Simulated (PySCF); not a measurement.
Can point charges reproduce the dipole moment of `c1c(nccc1)[C@@H]1CC[SiH2]1`?

Coordinates (GFN2-xTB, Å) and charges (e) from the PBE0/pcSseg-1 density (PySCF):

| atom | x | y | z | Mulliken | IAO | Hirshfeld | ESP-fitted |
| --- | --- | --- | --- | --- | --- | --- | --- |
| C1 | 3.151 | 0.397 | 0.383 | -0.1866 | -0.1989 | -0.0636 | -0.4943 |
| C2 | 2.845 | -0.953 | 0.300 | -0.0045 | -0.1205 | -0.0343 | +0.1845 |
| C3 | 1.527 | -1.330 | 0.120 | -0.0917 | -0.1932 | -0.0620 | -0.5489 |
| C4 | 0.545 | -0.343 | 0.018 | +0.1458 | +0.1483 | +0.0659 | +0.5773 |
| C5 | -0.884 | -0.667 | -0.174 | -0.4700 | -0.3861 | -0.1170 | -0.3482 |
| C6 | -1.592 | 0.147 | -1.283 | -0.1347 | -0.2486 | -0.0718 | +0.1199 |
| C7 | -2.850 | 0.623 | -0.532 | -0.5042 | -0.5434 | -0.1631 | -0.4155 |
| Si8 | -2.095 | 0.080 | 1.134 | +0.6829 | +0.7497 | +0.3473 | +0.4795 |
| N9 | 0.848 | 0.951 | 0.113 | -0.4542 | -0.3049 | -0.1446 | -0.5709 |
| C10 | 2.107 | 1.303 | 0.289 | +0.1604 | -0.0065 | +0.0153 | +0.3589 |
| H11 | 4.167 | 0.734 | 0.517 | +0.0920 | +0.1571 | +0.0516 | +0.1909 |
| H12 | 3.624 | -1.699 | 0.371 | +0.0934 | +0.1567 | +0.0559 | +0.1015 |
| H13 | 1.254 | -2.373 | 0.051 | +0.0806 | +0.1513 | +0.0491 | +0.1921 |
| H14 | -1.006 | -1.740 | -0.322 | +0.1196 | +0.1388 | +0.0366 | +0.1059 |
| H15 | -1.807 | -0.445 | -2.173 | +0.1263 | +0.1349 | +0.0364 | +0.0098 |
| H16 | -0.967 | 0.991 | -1.567 | +0.1348 | +0.1516 | +0.0322 | +0.0203 |
| H17 | -3.736 | 0.064 | -0.825 | +0.1370 | +0.1453 | +0.0350 | +0.1124 |
| H18 | -3.071 | 1.678 | -0.674 | +0.1394 | +0.1462 | +0.0352 | +0.0991 |
| H19 | -1.513 | 1.127 | 1.964 | -0.0683 | -0.1056 | -0.0724 | -0.0938 |
| H20 | -2.840 | -0.899 | 1.930 | -0.0905 | -0.1258 | -0.0814 | -0.1295 |
| H21 | 2.284 | 2.370 | 0.360 | +0.0925 | +0.1535 | +0.0491 | +0.0489 |

Q: What dipole does each set of charges give (1 e·Å = 4.803 D), and what does the density give?

A: The full density gives (0.84, -1.18, 0.04) D, 1.45 D in size; dipole vectors point from the negative to the positive end.

```
    scheme     μx     μy    μz  size (D)  share of the full size (%)  angle to the full dipole (°)
  Mulliken  -0.46  -0.64  1.39      1.60                         111                            80
       IAO   0.09  -0.78  1.51      1.70                         118                            65
 Hirshfeld   0.32  -0.52  0.55      0.83                          57                            40
ESP-fitted   0.82  -1.17  0.02      1.43                          98                             1
```

Q: Which set comes closest?

A: Length of the difference vector: ESP-fitted 0.03 D, Hirshfeld 0.98 D, IAO 1.70 D, Mulliken 1.96 D. Closest: ESP-fitted. The schemes that divide the density aren't constrained to reproduce the dipole.

Q: What is left for the Hirshfeld atoms' own dipoles?

A: The shares of the density sum to the whole, so what Σ q r misses lies in dipoles about the nuclei. The atomic dipoles sum to (0.84, -1.18, 0.04) − (0.32, -0.52, 0.55) = (0.52, -0.66, -0.51) D, 0.98 D in size.

Q: With the origin at the mean of the coordinates, (0.000, 0.001, 0.000) Å, which are the largest single terms, by size, of the Mulliken dipole along the direction of the full one?

A: C7 +5.27, Si8 -4.11, H18 -2.12, H12 +1.57, H17 -1.48 D; all 21 atoms together +0.29 D. The single terms depend on the origin, their sum doesn't.

Q: Give the size of the full dipole in other units.

A: 1.45 D = 0.570 au = 0.302 e·Å = 4.83 × 10⁻³⁰ C·m.

Geometry: GFN2-xTB, one conformer, isolated molecule.

Shape of the structure used: `[cH:1]1[cH:2][cH:3][c:4]([C@@H:5]2[CH2:6][CH2:7][SiH2:8]2)[n:9][cH:10]1`: C3–C4–C5–C6 -133°.

The PBE0/pcSseg-1 NMR shielding run behind this (21 atoms in its input) took 1.9 min of wall time on one thread of Arm Neoverse N1, with a peak memory of 1 GiB. The host was shared with other jobs, which can slow a run.
